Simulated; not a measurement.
Input (CCSD(T)/aug-cc-pVTZ):

Input:
```yaml
crystal:
  periodic: [false, false, false]
  atoms:
    - {symbol: Ga, position_ang: [0.00000000, 0.00000000, 0.00000000]}
    - {symbol: O, position_ang: [-0.00000000, -0.00000000, -1.69587201]}
    - {symbol: O, position_ang: [0.00000000, 0.00000000, 1.69587201]}
basis:
  gaussian:
    orbitals: aug-cc-pVTZ
total_charge: -1
magnetization: {spin_polarized: false}
correlation: {method: ccsd_t, electrons: outside_noble_gas}
```

End of the output:

```
coupled cluster: 0.56 GiB planned
cycle   1  -15.09405900 eV  change     1.5e0 eV  update   1.8e-1
cycle   2  -15.77611479 eV  change   -6.8e-1 eV  update   9.3e-2
cycle   3  -15.94594310 eV  change   -1.7e-1 eV  update   3.0e-2
cycle   4  -15.93771617 eV  change    8.2e-3 eV  update   1.2e-2
cycle   5  -15.92842487 eV  change    9.3e-3 eV  update   3.6e-3
cycle   6  -15.92929258 eV  change   -8.7e-4 eV  update   1.4e-3
cycle   7  -15.92937785 eV  change   -8.5e-5 eV  update   5.4e-4
cycle   8  -15.92879236 eV  change    5.9e-4 eV  update   2.2e-4
cycle   9  -15.92871833 eV  change    7.4e-5 eV  update   7.4e-5
cycle  10  -15.92877411 eV  change   -5.6e-5 eV  update   3.3e-5
cycle  11  -15.92875047 eV  change    2.4e-5 eV  update   1.3e-5
cycle  12  -15.92873065 eV  change    2.0e-5 eV  update   6.3e-6
perturbative correction -0.89540416 eV, -0.0329054958 hartree
Total energy: -56427.74040688 eV, -2073.6812118565 hartree
```

This state (charge -1, singlet) is run at the B3LYP-D3(BJ)/def2-TZVP relaxed geometry of the species with charge 0 and multiplicity 2. The frozen core has 16 orbitals and includes the Ga 3d shell; 8 doubly occupied orbitals are correlated.
